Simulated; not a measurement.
Species: Ru. Configuration: [Kr] 4d7 5s1.

Calculated with a radial shooting solver on a logarithmic mesh with Libxc functionals: Dirac Kohn-Sham, exchange-only PBE, spin-unpolarised, spherical densities, point nucleus; open shells fill j = l - 1/2 first.

Energy parts (hartree):
| part | energy |
|---|---|
| total | -4529.31051 |
| kinetic | 4715.49651 |
| electron-nucleus | -10960.93276 |
| Hartree | 1847.48115 |
| exchange | -131.35542 |

Orbitals (lengths in bohr, moments of r in powers of bohr; r(90%) holds 90 % of the orbital's charge):
orbital  occ.  eigenvalue (hartree)      <r^4>  r(90%)     <r^2>  small-component weight
1s1/2       2             -805.7833  5.908e-06  0.0599  0.001509                2.58e-02
2s1/2       2             -115.7979   0.001074   0.225   0.02495                5.34e-03
2p1/2       2             -106.9985  0.0007078   0.202   0.01876                5.35e-03
2p3/2       4             -102.1862  0.0008014   0.209   0.02011                5.16e-03
3s1/2       2             -20.35538    0.05319   0.594    0.1857                1.46e-03
3p1/2       2             -16.94288    0.05403   0.598    0.1823                1.40e-03
3p3/2       4             -16.12653    0.05981   0.613    0.1921                1.35e-03
3d3/2       4             -10.08644    0.05857   0.609    0.1750                1.24e-03
3d5/2       6              -9.92737    0.06051   0.614    0.1781                1.22e-03
4s1/2       2              -2.77075      2.102    1.48     1.177                3.47e-04
4p1/2       2              -1.75591      3.171    1.64     1.408                2.96e-04
4p3/2       4              -1.63132      3.562    1.69     1.490                2.82e-04
4d3/2       4              -0.16635      33.87    2.83     3.694                1.43e-04
4d5/2       3              -0.15466      37.37    2.89     3.847                1.39e-04
5s1/2       1              -0.13563      368.7    5.40     14.38                3.02e-05
5p1/2       0              -0.02669       3382    9.33     40.75                9.90e-06

The highest occupied level is 5s1/2 at -3.691 eV. Summed over all electrons, <r^2> = 55.27 bohr^2, which gives a Langevin (diamagnetic) susceptibility term of -43.8 x 10^-6 cm^3/mol. For comparison, the ionisation energy in NIST's Atomic Spectra Database is 7.361 eV (measured). In exact Kohn-Sham theory the highest level is minus the ionisation energy, but local and semilocal functionals leave it too shallow, through self-interaction and a potential that decays too fast; potentials with the right tail come closer.

Beside tabulated values, note that spin-unpolarised runs miss the spin-polarisation part of the exchange energy of open shells.

Timing: the run behind this took 0.15 s (wall time) on one thread (processor not recorded).
